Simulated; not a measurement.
```yaml
crystal:
  periodic: [false, false, false]
  atoms:
    - {symbol: Zn, position_ang: [0.000993, 0.005771, -0.556172]}
    - {symbol: C, position_ang: [-0.002425, -0.014564, 1.378177]}
    - {symbol: H, position_ang: [0.774930, 0.656348, 1.777108]}
    - {symbol: H, position_ang: [0.192489, -1.029933, 1.758420]}
    - {symbol: H, position_ang: [-0.976732, 0.317624, 1.770505]}
    - {symbol: C, position_ang: [0.004371, 0.026155, -2.482483]}
    - {symbol: N, position_ang: [0.006364, 0.038599, -3.645555]}
basis:
  gaussian: {orbitals: cc-pVDZ}
total_charge: 1
magnetization: {spin_polarized: true, initial_magnetization: 1}
hamiltonian: {xc: {name: B97M-V}}
scf: {omitted_lower_state_checks: [starts]}
output: {forces: true}
```

```sh
$ dft run in.yaml --threads 4 --pin off --events-out ev --progress --plain --max-ram 3916MiB
```

Output, abridged:

```
Functional definition: B97M-V
1224 factors; their error is unknown
mean field evaluation 1: about -51979.3649 eV, gradient 9.6e1 eV
mean field evaluation 2: about -51734.6403 eV, gradient 2.3e2 eV
mean field evaluation 4: about -51973.4148 eV, gradient 8.0e1 eV
mean field evaluation 8: about -52012.9476 eV, gradient 5.3e0 eV
mean field evaluation 16: about -52013.0824 eV, gradient 1.1e-2 eV
mean field evaluation 32: about -52013.0824 eV, gradient 5.0e-4 eV
mean field -52013.08241629 eV, -1911.4455230652 hartree, gradient 3.9e-7 eV, S^2 0.756176; 0 other end points of the search recorded, 0 dependent functions left out
reference -52013.08248746 eV, -1911.4455256805 hartree; 26, 25 occupied and 74, 75 virtual orbitals, 1224 factors
Total energy: -52013.08248746 eV, -1911.4455256805 hartree
Atom 0 at     0.000993     0.005771    -0.556172 Å, force     0.001671     0.010355    -0.980788 eV/Å
Atom 1 at    -0.002425    -0.014564     1.378177 Å, force    -0.005834    -0.034527     3.268131 eV/Å
Atom 2 at     0.774930     0.656348     1.777108 Å, force     0.189511     0.171512    -0.794166 eV/Å
Atom 3 at     0.192489    -1.029933     1.758420 Å, force     0.048707    -0.235944    -0.798596 eV/Å
Atom 4 at    -0.976732     0.317624     1.770505 Å, force    -0.233923     0.089655    -0.795670 eV/Å
Atom 5 at     0.004371     0.026155    -2.482483 Å, force    -0.000629    -0.003775     0.356251 eV/Å
Atom 6 at     0.006364     0.038599    -3.645555 Å, force     0.000497     0.002724    -0.255163 eV/Å
Dipole moment:    -0.001914    -0.011635     1.098027 e Å
Checks for a lower state left out: starts
```

Run time 35 s (4 threads of Intel Xeon on a shared host).

The dipole of an ion depends on the origin.
